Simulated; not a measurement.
CH4BClO (`OCBCl`). Total charge 0; spin multiplicity 1.

Z-matrix (Å, degrees):
```
C
B 1 1.549
O 1 1.404 2 119.2
H 1 1.105 2 106.4 3 -124.9
H 1 1.104 2 106.6 3 125.0
Cl 2 1.749 1 120.1 3 0.4
H 2 1.191 1 122.1 3 -179.7
H 3 0.962 1 108.3 2 -0.7
```

(1) List the harmonic frequencies (cm⁻¹, unscaled) at PBE0-D4/def2-TZVP. (An estimate is asked.)

(2) Is this a minimum?

(3) Give the ideal-gas thermochemistry at 298.15 K and 1 bar (rigid rotor, harmonic oscillator; point group Cs, symmetry number 1).

Answers

(1) Computed: 133, 187, 239, 541, 553, 758, 877, 893, 1108, 1178, 1238, 1270, 1388, 1443, 2666, 2967, 2979, 3817.

(2) Yes, all 18 modes are real.

(3) Zero-point energy 145.0 kJ/mol; H(298) − E = 161.3 kJ/mol; entropy 305.8 J/(mol·K), of which translation 163.2, rotation 105.7, vibration 36.9; G(298) − E = 70.1 kJ/mol.

Wall times of runs on this molecule (8 atoms): PBE0-D4/def2-TZVP relaxation, 25 s; PBE0-D4/def2-TZVP vibrational analysis, 99 s. They ran on 2 threads of Arm Neoverse V1. The hosts were shared, and the program was a development build.
